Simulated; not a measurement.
Consider the formal exchange of groups at the Si–Si bond: `[SiH3]B1C[SiH]1[SiH3]` + `F[CH2][AlH][SiH3]` → `F[CH]([SiH3])[AlH][SiH3]` + `[SiH3]B1C[SiH2]1`.

Program: an electronic-structure code. Geometries: PBE0-D4/def2-TZVP. ΔE: electronic, gas phase. CBS: MP2 limit from def2 TZ/QZ plus the TZ coupled-cluster correction, frozen cores. Functionals use def2-TZVPP. One conformer a species, not always the lowest.

```csv
species,B2PLYP energy (Eh)
`[SiH3]B1C[SiH]1[SiH3]`,-936.38170
`F[CH2][AlH][SiH3]`,-673.18507
`F[CH]([SiH3])[AlH][SiH3]`,-963.76090
`[SiH3]B1C[SiH2]1`,-645.79801
```

**Question.** Work out ΔE.

**Answer.** ΔE = (-963.76090) + (-645.79801) − (-936.38170) − (-673.18507) = 0.00786 Eh = +4.9 kcal/mol. CCSD(T)/CBS gives +4.8 kcal/mol.

Largest T1 diagnostic among the species: 0.015.

Wall times of runs on species here: CCSD(T)/def2-TZVPP single point (4 runs), 2 to 13 min each. They ran on 2 to 4 threads of Arm Neoverse V1 or Arm Neoverse V2. Shared hosts; development build.
